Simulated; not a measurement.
Valence configurations of the nobelium ion No+ (all share [Rn]). Method: Dirac Kohn-Sham, PBE, spin-unpolarised, spherical densities, point nucleus; open shells fill j = l - 1/2 first; computed with a radial shooting solver on a logarithmic mesh with Libxc functionals. Energies are relative to 5f14 7s1; eigenvalues in eV.

\begin{tabular}{lrrrrrr}
valence & E (eV) & e(5f5/2) & e(5f7/2) & e(6d3/2) & e(7p1/2) & e(7s1/2) \\ \hline
5f14 7s1 & 0.000 & -13.914 & -11.580 & - & - & -9.813 \\
5f13 7s1 7p1 & 8.264 & -21.297 & -18.848 & - & -7.693 & -12.013 \\
5f13 7s2 & 3.993 & -20.101 & -17.654 & - & - & -11.331 \\
5f13.5 7s1.5 & 1.426 & -16.932 & -14.543 & - & - & -10.577 \\
5f14 7p1 & 3.761 & -15.170 & -12.834 & - & -6.756 & - \\
5f14 6d1 & 3.474 & -12.928 & -10.598 & -5.849 & - & - \\
5f12 7s1 7p2 & 22.484 & -29.019 & -26.454 & - & -9.095 & -14.013 \\
5f13 6d1 7p1 & 10.852 & -19.801 & -17.357 & -8.667 & -7.257 & - \\
5f13.5 7s1 7p0.5 & 3.421 & -17.552 & -15.162 & - & -6.924 & -10.940 \\
\end{tabular}

NIST lists [Rn] 5f14 7s1 as the ground configuration; this level of theory agrees among the configurations tried. The energies are those of spherical spin-averaged densities, not of single terms.

Timing: 9 timed runs behind this needed 0.25 to 0.28 s of wall time each (median 0.26 s), on one thread (processor not recorded).
